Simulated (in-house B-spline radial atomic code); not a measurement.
Whole-atom quantities along the 87-electron series, configuration 1s2 2s2 2p6 3s2 3p6 3d10 4s2 4p6 4d10 4f14 5s2 5p6 5d10 5f5/2(5) 6s2 6p1/2(2). Breit and QED terms are first order and not part of the total energy; the density at the nucleus is averaged over the nuclear charge. Computed with an all-electron radial atomic-structure program (B-spline basis): Dirac-Hartree-Fock, jj configuration that fills j = l - 1/2 first, finite nuclei.

```
  ion    Z  E/Z² (Eh)  Σ<r²> (bohr²)  n(0)/Z³ (bohr⁻³)  Lamb diamagnetic shielding (ppm)  repulsion over attraction  Breit energy (eV)  self-energy (eV)  vacuum polarisation (eV)
 Cm9+   96    -3.3969         29.303            8.5155                           15016.4                    0.13166             1163.4           1112.18                   -280.13
Bk10+   97          ?              ?                 ?                                 ?                          ?                  ?                 ?                         ?
Cf11+   98    -3.4391         25.876            9.4342                           15587.5                    0.12902             1255.8           1220.91                   -317.99
Es12+   99          ?              ?                 ?                                 ?                          ?                  ?                 ?                         ?
Fm13+  100    -3.4817          23.13             10.46                           16180.2                    0.12633            1354.24           1339.73                   -361.08
```

**Question.** Fill in the row of Bk10+.

**Answer.** E/Z² (Eh): -3.4179; Σ<r²> (bohr²): 27.487; n(0)/Z³ (bohr⁻³): 8.9743; Lamb diamagnetic shielding (ppm): 15299.5; repulsion over attraction: 0.13035; Breit energy (eV): 1208.87; self-energy (eV): 1165.36; vacuum polarisation (eV): -298.49.

**Question.** Fill in the row of Es12+.

**Answer.** E/Z² (Eh): -3.4604; Σ<r²> (bohr²): 24.433; n(0)/Z³ (bohr⁻³): 9.9471; Lamb diamagnetic shielding (ppm): 15881.2; repulsion over attraction: 0.12768; Breit energy (eV): 1304.25; self-energy (eV): 1278.99; vacuum polarisation (eV): -338.89.

**Question.** With what power of Z does the column «self-energy (eV)» change over this range?

**Answer.** A fit of the logarithm of its size against log Z from Z = 96 to 100 has slope 4.56. One-loop self-energy scales as Z⁴F(Zα), with F falling from low Z to about Z = 90.

Timing: 5 timed runs behind this took 1 to 1.8 s of wall time each (median 1.2 s), on one thread (processor not recorded).
